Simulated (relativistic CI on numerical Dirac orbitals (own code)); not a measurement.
Computed by Dirac-Coulomb-Breit CI, orbitals from a KLI potential per configuration, a model potential for QED, unscaled Slater integrals (own radial code, finite nucleus).

The strongest absorption lines from the ground level of an ion, among the configurations computed and to levels below about 79.6 eV (vacuum wavelength in Å, gf): 155.95 (0.28), 156.37 (0.23), 166.98 (2), 167.83 (1.4), 193.12 (0.19), 263.67 (0.53), 275.91 (1.4), 286.48 (0.42).

(1) Which ion is it?
A. Mc12+
B. Ts14+
C. Nh10+
D. Rg8+

Answers

(1) A. Mc12+ has 103 electrons and the ground level 6p6 6d3 4F_3/2; the strongest line goes to 6p5 6d4 4D°_1/2. The pattern of lines fixes the number of electrons, and along that sequence the line energies rise steadily with the charge (about as its square where n changes within one kind of shell, about linearly where n is kept but much faster in heavy ions where fine structure, which grows about as Z⁴, sets the gap, and irregularly where shells cross), which fixes Z. Configurations outside the model, such as inner-shell arrays, can give stronger lines. At this charge energies of transitions that change n are usually good to better than 1 %, and those within a shell (Δn = 0) to a few per cent. Terms inside the open d or f shell come out 10 to 20 % too wide with unscaled integrals. Levels and lines within the n = 5 or 6 shells can be off by up to 10 % or somewhat more, and those that change n by about 2 %, since core polarisation is missing.

LS names give the leading component of a level, which can be under half, so a name can repeat, a term be missing and a line seem to break the LS rules.

Cost: the run behind this took 4.2 s of wall time on one thread of Intel Xeon 6975P-C (Granite Rapids). The host was shared, so the time is rough.
